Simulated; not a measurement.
Values are calculated unless marked as measured or tabulated.
Be, configuration [He] 2s1.75 2p0.25 (fractional occupations, a model configuration). Code: a radial shooting solver on a logarithmic mesh with Libxc functionals. Model: scalar-relativistic Kohn-Sham, LDA (Slater exchange, Perdew-Wang correlation), spin-polarised, spherical densities, point nucleus; open shells are filled with parallel spins first.

Local quantities along the radius. ELF = 1/(1 + alpha^2) is the electron localisation function; alpha = (tau - tau_W)/tau_unif compares the Pauli kinetic energy density with that of the uniform gas (summed over spins); -r V(r) is the screened charge that the Kohn-Sham potential of spin up presents (atomic units); 4 pi r^2 rho is in e/bohr. tau is taken from the large components.

r (bohr),ELF,alpha,-r V(r),4 pi r^2 rho
0.01737,1.000,0.00008718,3.911,0.1148
0.02156,1.000,0.00009179,3.889,0.1711
0.02697,1.000,0.00009836,3.861,0.2564
0.03347,1.000,0.0001072,3.826,0.3749
0.04155,1.000,0.0001199,3.783,0.5415
0.05198,1.000,0.0001393,3.727,0.7801
0.06451,1.000,0.0001681,3.660,1.088
0.08006,1.000,0.0002142,3.578,1.482
0.1002,1.000,0.0002955,3.474,1.980
0.1243,1.000,0.0004378,3.354,2.526
0.1543,1.000,0.0007130,3.213,3.083
0.193,1.000,0.001325,3.046,3.582
0.2396,1.000,0.002721,2.867,3.872
0.2973,1.000,0.006389,2.676,3.864
0.372,1.000,0.01815,2.469,3.480
0.4616,0.997,0.05913,2.265,2.789
0.5729,0.949,0.2325,2.057,1.947
0.7168,0.443,1.122,1.834,1.157
0.8896,0.051,4.309,1.622,0.6719
1.104,0.030,5.732,1.438,0.5142
1.381,0.246,1.750,1.288,0.5944
1.714,0.877,0.3749,1.151,0.7300
2.128,0.977,0.1533,1.010,0.7723
2.662,0.980,0.1442,0.8635,0.6581
3.304,0.959,0.2058,0.7290,0.4461
4.1,0.871,0.3841,0.6001,0.2342
5.13,0.521,0.9590,0.4678,0.08871
6.366,0.104,2.929,0.3422,0.02521
7.901,0.009,10.46,0.2281,0.005149
9.885,0.001,40.98,0.1341,0.0007052

On this mesh the ELF has minima near r = 1.00 bohr, which separate the shells, and maxima near 2.4 (0.98).

Self-consistent cycle (total energy in hartree, residual of the potential): 1: -14.408102, 3e-01; 2: -14.414527, 2e-01; 3: -14.419237, 1e-02; 4: -14.419260, 3e-03; 5: -14.419260, 2e-03; 6: -14.419260, 4e-05; 7: -14.419260, 1e-06; 8: -14.419260, 2e-06; 9: -14.419260, 7e-08; 10: -14.419260, 4e-08; 11: -14.419260, 2e-08; 12: -14.419260, 9e-11.

The calculation behind this took 0.09 s of wall time on one thread (processor not recorded).
